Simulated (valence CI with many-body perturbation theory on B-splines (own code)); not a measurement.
Values are calculated unless marked as measured or tabulated.
## Hyperfine factors and g values of Cn¹⁰⁷⁺

Level of theory: relativistic CI+MBPT: three valence electrons over a frozen Dirac-Fock core [He], a basis of 11 s, 11 p, 10 d, 8 f, 5 g, 2 h functions for each j, with the one-electron correlation potential Σ1, the two-electron term Σ2, the three-electron term Σ3, Breit, model QED; selected CI, second order for the rest, scaled by the run's own slope (own B-spline code, finite nucleus).

No measured spectrum was set against this ion. As an estimate, large intervals hold to a few tenths of a per cent, small ones and those within an open d or f shell to about a per cent. The start configuration was taken from a lighter ion of the sequence.

A/g_I is the dipole constant over the nuclear g factor μ/I (μ in nuclear magnetons, uniformly magnetised nucleus), B/Q the quadrupole constant per barn. Both hold the static response of the core; the bare values leave it out. Large factors of s and p1/2 electrons are usually good to 5 to 10 %; those of open d and f shells near neutrality can be off by tens of per cent, and small factors of p3/2, d and f electrons come from cancelling terms and can be off by a factor of two or in sign, in half-filled shells by more. B is blank for J = 1/2, where it vanishes, and for nearly pure S terms. Energies count from the lowest level.

Levels are named by their leading jj configuration (3d3/2^4 stands for four electrons in 3d with j = 3/2), which in mixed levels can hold well under half, so a name can repeat and another be missing. Letters in brackets count levels of one name in rising energy.

```tsv
Level	E (× 10³ cm⁻¹)	g	A/g_I (MHz)	A/g_I bare	B/Q (MHz/b)	B/Q bare
(2s^2 2p1/2) J=1/2	0.00	0.523	1.10e+08	1.09e+08		
(2s 2p1/2^2) J=1/2	4067.0	1.880	2.61e+08	2.59e+08		
(2s^2 2p3/2) J=3/2	92308	1.246	3420000	3480000	7580000	7590000
(2s 2p1/2 2p3/2) J=3/2 [a]	94837	1.559	5.34e+07	5.29e+07	5830000	5830000
(2s 2p1/2 2p3/2) J=5/2	95110	1.228	7.65e+07	7.60e+07	7190000	7200000
(2s 2p1/2 2p3/2) J=3/2 [b]	96348	0.919	2040000	2410000	3520000	3520000
(2s 2p1/2 2p3/2) J=1/2	96402	1.274	-1.19e+08	-1.17e+08		
(2p1/2^2 2p3/2) J=3/2	100430	1.249	3220000	3390000	7440000	7450000
(2s 2p3/2^2) J=5/2	187440	1.367	5.55e+07	5.51e+07	372000	372000
(2s 2p3/2^2) J=1/2	189100	1.856	2.64e+08	2.62e+08		
(2s 2p3/2^2) J=3/2	189130	1.122	-4.88e+07	-4.81e+07	-309000	-309000
(2p1/2 2p3/2^2) J=3/2	191890	1.391	-1.82e+07	-1.79e+07	154000	154000
(2p1/2 2p3/2^2) J=5/2	191970	1.101	2.47e+07	2.48e+07	-9640	-9650
(2p1/2 2p3/2^2) J=1/2	192930	0.523	1.10e+08	1.10e+08		
(2s^2 3s) J=1/2	250280	1.943	7.76e+07	7.70e+07		
(2s^2 3p1/2) J=1/2	251470	0.620	3.43e+07	3.43e+07		
(2s 2p1/2 3s) J=1/2 [a]	252650	2.336	1.63e+08	1.61e+08		
(2s 2p1/2 3s) J=3/2	252880	1.446	1.50e+08	1.49e+08	-253000	-253000
(2s 2p1/2 3s) J=1/2 [b]	253560	0.544	1.36e+08	1.36e+08		
(2s 2p1/2 3p1/2) J=1/2 [a]	253580	0.182	1460000	2070000		
(2s 2p1/2 3p1/2) J=3/2	253790	1.001	1.36e+08	1.35e+08	-237000	-237000
(2s 2p1/2 3p1/2) J=1/2 [b]	254810	1.820	2.68e+08	2.66e+08		
(2p1/2^2 3s) J=1/2	257400	1.946	7.68e+07	7.61e+07		
(2p1/2^2 3p1/2) J=1/2	258190	0.607	3.48e+07	3.48e+07		
(2s^2 3p3/2) J=3/2	278760	1.295	1100000	1130000	2580000	2580000
(2s^2 3d3/2) J=3/2	279480	0.762	717000	719000	511000	513000
(2s 2p1/2 3p3/2) J=3/2 [a]	281110	1.389	1.28e+07	1.27e+07	2520000	2530000
(2s 2p1/2 3p3/2) J=5/2	281370	1.256	7.55e+07	7.49e+07	2320000	2320000
(2s 2p1/2 3p3/2) J=3/2 [b]	281480	1.173	3.89e+07	3.87e+07	736000	736000
(2s 2p1/2 3p3/2) J=1/2	281530	1.359	-1.23e+08	-1.22e+08		
(2s 2p1/2 3d3/2) J=3/2 [a]	281720	0.589	-1.62e+07	-1.59e+07	485000	486000
(2s 2p1/2 3d3/2) J=5/2	281980	0.937	7.52e+07	7.47e+07	270000	272000
(2s 2p1/2 3d3/2) J=3/2 [b]	282140	1.052	6.71e+07	6.64e+07	297000	298000
(2s 2p1/2 3d3/2) J=1/2	282200	0.468	-1.24e+08	-1.23e+08		
(2s^2 3d5/2) J=5/2	285090	1.164	249000	249000	478000	480000
(2p3/2^3) J=3/2	285210	1.243	3280000	3440000	-7650000	-7660000
(2p1/2^2 3p3/2) J=3/2	285650	1.293	766000	814000	2530000	2530000
(2p1/2^2 3d3/2) J=3/2	286200	0.760	602000	600000	486000	488000
(2s 2p1/2 3d5/2) J=5/2 [a]	287350	1.281	1.49e+07	1.47e+07	469000	471000
(2s 2p1/2 3d5/2) J=7/2	287610	1.174	5.37e+07	5.33e+07	220000	222000
```

The run behind this took 1.7 min on one thread of Arm Neoverse V1. The host was shared with other jobs.
